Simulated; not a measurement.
Reactions of `CO[Si]O`.

Isolated molecules relaxed with PBE0-D4/def2-TZVP; ΔE leaves out vibrations. CCSD(T)/CBS adds triple-zeta CCSD(T) − MP2 to the extrapolated MP2 energy (def2 sets, frozen cores). This one scheme is used for every species, atoms too. No spin–orbit coupling; open shells (•) take unrestricted orbitals. Spin–orbit coupling would lower the free atoms: a little for C, O, Si. Elements past krypton have def2 core potentials. For Br, Sn outer-core shells are correlated without core-valence functions, so the limit isn't a true one: a few kJ/mol of doubt a bond, and 10 to 20 or more in all where bonds break to atoms. Scalar relativity is left out up to krypton. Each species was taken in one conformer, which may not be the lowest.

Question: Order these by ΔE at CCSD(T)/CBS, lowest first. (An estimate is asked.)
A. `CO[Si]O` + CH₃SH → `CS[Si]O` + CH₃OH
B. `CO[Si]O` → `O=CO[SiH3]`
C. `CO[Si]O` + HCl → `O[Si]Cl` + CH₃OH
D. `CO[Si]O` → C• + 4 H• + 2 O• + Si•
E. `CO[Si]O` → `[CH2]` (triplet) + `O[Si]O`
F. `CO[Si]O` + HBr → `CO[Si]Br` + H₂O
G. `CO[Si]O` + `C[S][SnH3]` → `C[S][SnH2][CH3]` + `O[Si]O`
H. `CO[Si]O` + H₂ → `CO[SiH]` + H₂O

Answer: G (-92.3 kJ/mol), F (-3.0 kJ/mol), C (+7.1 kJ/mol), A (+44.0 kJ/mol), B (+60.8 kJ/mol), H (+137.9 kJ/mol), E (+378.4 kJ/mol), D (+3118.5 kJ/mol).

Largest T1 diagnostic: 0.016, for `O=CO[SiH3]`.

Wall-clock times of runs on species here (2 to 12 atoms): PBE0-D4/def2-TZVP relaxation (16 runs), 0.15 to 48 s each; PBE0-D4/def2-TZVP vibrational analysis (15 runs), 0.15 s to 2.9 min each. They ran on 2 to 4 threads of various AMD EPYC, Arm Neoverse and Intel Xeon processors (where recorded). Some hosts were shared with other jobs. The program was a development build.
